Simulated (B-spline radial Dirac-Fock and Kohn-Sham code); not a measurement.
**K-line shifts caused by a second vacancy in Th⁷⁺**

System: the Th⁷⁺ ion, configuration [Xe] 4f14 5d10 6s2 6p3.

Method: Dirac-Fock ΔSCF + Breit + QED. Computed with a B-spline atomic structure program. Each two-hole energy is an average over J within one jj subconfiguration, not an observable level; in light atoms, where LS coupling holds, the j-resolved values are not observed lines, and for a K spectator the Kα1 hypersatellite is nearly forbidden. No correlation.

Lines without a spectator: Kα2 (K-L2) 89950.4 eV, Kα1 (K-L3) 93343.0 eV, Kβ3 (K-M2) 104805.9 eV, Kβ1 (K-M3) 105590.0 eV. Shifts in eV with one spectator hole (a dash: not computed, or left out as unreliable):

```
spectator hole      Kα2      Kα1      Kβ3      Kβ1
        K (1s)  +1347.5  +1507.5  +1762.1  +1800.6
    L2 (2p1/2)   +187.7   +270.2        –   +471.5
    L3 (2p3/2)   +110.3   +133.1   +300.7        –
    M2 (3p1/2)        –    +46.0    +79.1    +95.0
    M3 (3p3/2)   +18.43        –    +56.5    +59.5
    M4 (3d3/2)    +5.38    +2.70        –        –
    M5 (3d5/2)    -0.97    +4.53        –        –
```

Run: 60 s of CPU time on 1 thread of Neoverse-V1 (shared host), peak memory 0.61 GiB.
